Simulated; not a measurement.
One change: `CC[O][AlH][I]` becomes `[BH2][GaH][O]CC`.

PBE0-D4/def2-TZVP geometries, multiplicity 1. Each molecule was computed in one conformer, which needn't be the lowest.

Elements past krypton have def2 core potentials. Scalar relativity is left out up to krypton.

```tsv
property	`CC[O][AlH][I]`
LUMO energy (PBE0/def2-TZVPP) / eV	-1.04
LUMO energy (ωB97M-V/def2-TZVPP) / eV	0.59
HOMO–LUMO gap (B3LYP/def2-TZVPP) / eV	6.30
HOMO energy (B3LYP/def2-TZVPP) / eV	-7.51
size of the dipole moment (B3LYP/def2-TZVPP) / D	1.06
HOMO–LUMO gap (PBE0/def2-TZVPP) / eV	6.75
```

Task: Give the same properties after the change, and the shifts. (Estimate.)

Result: The calculation gave: 
```tsv
property	`[BH2][GaH][O]CC`	shift
LUMO energy (PBE0/def2-TZVPP) / eV	-2.44	-1.40
LUMO energy (ωB97M-V/def2-TZVPP) / eV	-0.48	-1.07
HOMO–LUMO gap (B3LYP/def2-TZVPP) / eV	4.80	-1.50
HOMO energy (B3LYP/def2-TZVPP) / eV	-7.45	0.06
size of the dipole moment (B3LYP/def2-TZVPP) / D	0.85	-0.21
HOMO–LUMO gap (PBE0/def2-TZVPP) / eV	5.23	-1.52
```

With PBE0 the HOMO rises by 0.11 eV and the LUMO falls by 1.40 eV, so the gap narrows by about 1.51 eV. PBE moves the HOMO by 0.36 eV and ωB97M-V by -0.03 eV. Dipoles are sizes alone; their direction can turn.

B3LYP here is the variant with VWN-RPA as its local correlation; programs differ in this.

Spin–orbit coupling is left out; it splits and shifts lone-pair levels of the heavy atoms by tenths of an eV.

Positive LUMOs are unbound, so they and the gaps depend on the basis.

Wall times of runs on species here (11 to 13 atoms): PBE0-D4/def2-TZVPP single point (2 runs), 4.5 to 5.5 s each on 2 to 4 threads, plus one NVIDIA H100 GPU for one of the runs; PBE0-D4/def2-TZVP relaxation (2 runs), 61 to 98 s each on 2 to 4 threads, plus one NVIDIA H100 GPU for one of the runs. They ran on AMD EPYC 7R13 or Arm Neoverse V1. The hosts and some GPUs were shared, so the times are rough. The program was a development build.
